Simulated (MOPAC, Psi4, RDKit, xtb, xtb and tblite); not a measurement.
Two geometries of SMILES c1coc(-c2ccc(-c3ccco3)o2)c1 (C12H8O3), relaxed at GFN2-xTB with one dihedral held; other torsions can differ between them too.

Structure A

```
23

C      4.1100    -0.9289    -1.1047
C      4.6004    -0.1348    -0.1135
O      3.6043     0.4043     0.6029
C      2.4428    -0.0290     0.0632
C      1.1828     0.3288     0.6707
C      0.0459    -0.4222     0.8435
C     -0.9145     0.4369     1.4077
C     -0.3071     1.6653     1.5263
C     -0.8027     2.9122     2.0334
C     -0.1937     4.1370     2.1602
C     -1.1615     4.9974     2.7222
C     -2.2810     4.2422     2.8956
O     -2.0766     2.9799     2.4828
O      0.9613     1.6032     1.0684
C      2.7036    -0.8729    -0.9865
H      4.6745    -1.4835    -1.8257
H      5.6021     0.1163     0.1739
H     -0.0685    -1.4614     0.6140
H     -1.9180     0.1980     1.6925
H      0.8126     4.3749     1.8848
H     -1.0401     6.0334     2.9632
H     -3.2506     4.4766     3.2877
H      1.9799    -1.3658    -1.6017
```

Structure B

```
23

C     -4.1246    -0.8711    -1.1087
C     -4.6015    -0.1535    -0.0536
O     -3.5950     0.3479     0.6767
C     -2.4417    -0.0457     0.0930
C     -1.1849     0.3460     0.6607
C      0.1016     0.0727     0.2518
C      0.9515     0.7050     1.1741
C      0.1325     1.3258     2.0900
C      0.4451     2.1144     3.2453
C     -0.3733     2.7335     4.1592
C      0.4843     3.3672     5.0839
C      1.7524     3.0917     4.6716
O      1.7419     2.3351     3.5611
O     -1.1631     1.1076     1.7778
C     -2.7181    -0.8055    -1.0200
H     -4.7002    -1.3810    -1.8536
H     -5.5990     0.0651     0.2724
H      0.3887    -0.5070    -0.6005
H      2.0218     0.7122     1.1780
H     -1.4433     2.7269     4.1561
H      0.1967     3.9471     5.9368
H      2.7105     3.3650     5.0668
H     -2.0059    -1.2534    -1.6808
```

Question: Which is lower in energy at the level PBE0-D3(BJ)/def2-SVP // GFN2-xTB in Psi4, and by how much?

Answer: B is lower, by 1.43 kcal/mol (dihedral O3–C4–C5–O14: 45° in A, 0° in B).

E(B) − E(A) in kcal/mol at the other levels, on the same two geometries: GFN2-xTB (xtb and tblite) -2.35; MMFF94 // GFN2-xTB (RDKit) -2.30; PBE0/def2-SVP // GFN2-xTB (Psi4) -1.41; PBE/def2-SVP // GFN2-xTB (Psi4) -1.70; PBE-D3(BJ)/def2-SVP // GFN2-xTB (Psi4) -1.74; UFF // GFN2-xTB (RDKit) -3.59; AM1, restricted, heats of formation // GFN2-xTB (MOPAC) -1.61; PM3, restricted, heats of formation // GFN2-xTB (MOPAC) -1.14; GFN1-xTB // GFN2-xTB (xtb) -2.56.
